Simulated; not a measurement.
Ideal-gas functions of `[GeH3][C]1=CO1` at 500 K and 1 bar, from a frequency run at PBE0-D4/def2-TZVP.

Molar mass 116.66 g/mol, point group Cs (symmetry number 1), electronic degeneracy 1, moments of inertia 22.947, 227.985, 244.533 u Å². Harmonic wavenumbers (cm⁻¹, unscaled): 52, 121, 142, 254, 521, 601, 602, 827, 853, 865, 879, 1068, 1267, 1839, 2167, 2172, 2178, 3242.

Use S(trans) = R[1.5 ln M + 2.5 ln T − 1.1517]; rotational temperatures θ = 24.2544 K / I; S(rot) = R[ln(√π/σ · √(T³/θAθBθC)) + 1.5]; for each mode x = 1.438777 ν̃/T, S = R[x/(eˣ − 1) − ln(1 − e⁻ˣ)] and H = RT x/(eˣ − 1); 1 cm⁻¹ = 0.0119627 kJ/mol; R = 8.31446 J/(mol·K).

Task: By hand: the entropy, in J/(mol·K).

Result: Translation 179.0. Rotation: θ = 1.057, 0.1064, 0.0992 K, giving 113.4. Vibration, mode by mode: 24.12, 17.13, 15.81, 11.10, 5.68, 4.72, 4.71, 2.83, 2.66, 2.59, 2.51, 1.63, 1.03, 0.26, 0.12, 0.12, 0.11, 0.01, in all 97.2. Electronic 0.0. Sum 389.6 J/(mol·K).

Task: By hand: H − E and G − E in kJ/mol, counted from the electronic energy.

Result: Zero-point energy ½ × 19650 × 0.0119627 = 117.5; thermal vibration 23.5; translation, rotation and pV give 4 RT = 16.6. H − E = 157.6 kJ/mol, and G − E = 157.6 − 500 × 389.6/1000 = -37.2 kJ/mol.

Vibration gives 25 % of the entropy, 57.1 J/(mol·K) of it from the modes under 150 cm⁻¹: soft modes count most, and the harmonic formula is weakest for them.

Wall-clock times of runs on this molecule (8 atoms): PBE0-D4/def2-TZVP relaxation, 68 s; PBE0-D4/def2-TZVP vibrational analysis, 89 s. They ran on 2 threads of AMD EPYC 9B14. The hosts were shared, so the times are rough. The program was a development build.
